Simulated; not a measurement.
Someone proposes this structure and relaxes it. PH5, start shape: square pyramidal.

```xyz
6

P      0.0000     0.0000    -0.0393
H      0.0000     0.0000     1.3601
H      1.3688     0.0000    -0.3302
H      0.0000     1.3688    -0.3302
H     -1.3688     0.0000    -0.3302
H      0.0000    -1.3688    -0.3302
```
Charge 0, spin multiplicity 1.

Question: Where does a relaxation with frozen-core CCSD(T)/def2-TZVP, restricted as run take it?

Answer: After 4 energy evaluations the energy has fallen by 3.50 kcal/mol and the intended bonds are there, in a shape that is square pyramidal. The end point (C4v): first-order saddle, 330i cm⁻¹. The lowest imaginary mode moves mainly H4, H3, H6, H5. The symmetry of the start probably held the run here.
Followed downhill from there, the structure relaxes by a further 1.81 kcal/mol and now the bonds are those of the previous point, in a shape that is trigonal bipyramidal (now against before: sorted bond angles differing by up to 40°). The end point (D3h): minimum.

Final distances P1–H2 1.422 Å, P1–H3 1.422 Å, P1–H4 1.474 Å, P1–H5 1.422 Å, P1–H6 1.474 Å; angles at P1 90, 90, 90, 90, 90, 90, 120, 120, 120, 180°.

Bonds are judged by distance (1.2 times the sum of covalent radii, 1.32 for bridging hydrogen, 1.5 where pieces are held stiffly; atoms across a flat four-ring of two O, N, S or halogen bridges, and doubly bridged s-block atoms, are not joined).
